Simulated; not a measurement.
Trial structure: [TlCl2]+, start shape: bent 120.

```xyz
3

Tl     0.0000     0.0000    -0.8484
Cl     2.2041     0.0000     0.4242
Cl    -2.2041     0.0000     0.4242
```
Charge +1, spin multiplicity 1.

### Question
What does the optimisation end at, by PBE/def2-TZVP with def2 ECPs, restricted?

### Answer
After 8 energy evaluations the energy has fallen by 31.2 kcal/mol and the intended bonds are there, in a shape that is linear. The end point (D∞h): minimum.

Final geometry:
```xyz
3

Tl     0.0000     0.0000     0.0000
Cl     2.2672     0.0000     0.0000
Cl    -2.2672     0.0000     0.0000
```

Spin–orbit coupling is left out, which matters for heavy atoms. Bonds are judged by distance (1.2 times the sum of covalent radii, 1.32 for bridging hydrogen, 1.5 where pieces are held stiffly; atoms across a flat four-ring of two O, N, S or halogen bridges, and doubly bridged s-block atoms, are not joined).
